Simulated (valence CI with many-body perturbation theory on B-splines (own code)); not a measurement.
Tb⁶⁰⁺: what the settings do

Computed by valence CI with perturbative core correlation (CI+MBPT): three valence electrons over a frozen Dirac-Fock core [He], radial functions for each j: 6 s, 6 p, 5 d, 3 f, 1 g, with the one-electron correlation potential Σ1 (screened to all orders), the two-electron term Σ2, the three-electron term Σ3, Breit, model QED; selected single and double excitations, second order for the rest, scaled by the run's own slope (own B-spline code, finite nucleus).

The last digits are not significant, and no measured levels were compared; by estimate large intervals hold to a few tenths of a per cent, small ones and those within an open d or f shell to about a per cent.

The reference run has the lowest level (2s^2 2p1/2) J=1/2 and an ionisation energy of 13997.1 eV. Its largest variational space holds 3449 state functions.

Levels are named by their leading jj configuration (3d3/2^4 stands for four electrons in 3d with j = 3/2), which in mixed levels can hold well under half, so a name can repeat and another be missing. Letters in brackets count levels of one name in rising energy.

Changed runs:
A. natural orbitals for correlation on → off
B. logarithmic knot step 0.27 → 0.4; three-electron term on → off
C. size limit of the variational space 10000 → 1500; second order for the rest on → off
D. scale of Σ1 1 → 0 (bad on purpose)

Excitation energies of the reference run in cm⁻¹, and shifts in cm⁻¹:

| Level | Reference | A | B | C | D |
| --- | --- | --- | --- | --- | --- |
| (2s 2p1/2^2) J=1/2 | 1760790 | +982 | +153 | +0.2 | +2448 |
| (2s^2 2p3/2) J=3/2 | 6566990 | -929 | +67 | +85 | -1220 |
| (2s 2p1/2 2p3/2) J=3/2 [a] | 7798300 | -2989 | -63 | +73 | +1190 |
| (2s 2p1/2 2p3/2) J=5/2 | 8099830 | -695 | +139 | +65 | +1190 |
| (2s 2p1/2 2p3/2) J=1/2 | 8592380 | +1438 | +409 | +1.2 | +1198 |
| (2s 2p1/2 2p3/2) J=3/2 [b] | 8606530 | +2330 | +434 | +81 | +1188 |
| (2p1/2^2 2p3/2) J=3/2 | 10452100 | +3320 | +504 | +80 | +3581 |
| (2s 2p3/2^2) J=5/2 | 14510100 | -2388 | +136 | +57 | -78 |
| (2s 2p3/2^2) J=1/2 | 15257000 | +1904 | +515 | +1.0 | -90 |
| (2s 2p3/2^2) J=3/2 | 15263900 | +1768 | +479 | +193 | -78 |
| (2p1/2 2p3/2^2) J=3/2 | 16686900 | -489 | +464 | +94 | +2383 |
| (2p1/2 2p3/2^2) J=5/2 | 16864000 | +2096 | +463 | +87 | +2381 |
| Ionisation energy (eV) | 13997.1 | -0.7 | +0.058 | 0 | -0.48 |

Cost: 5 timed runs behind this needed 4 to 8.3 s of wall time each (median 7.1 s), on one thread of Arm Neoverse N1. The hosts were shared with other jobs.
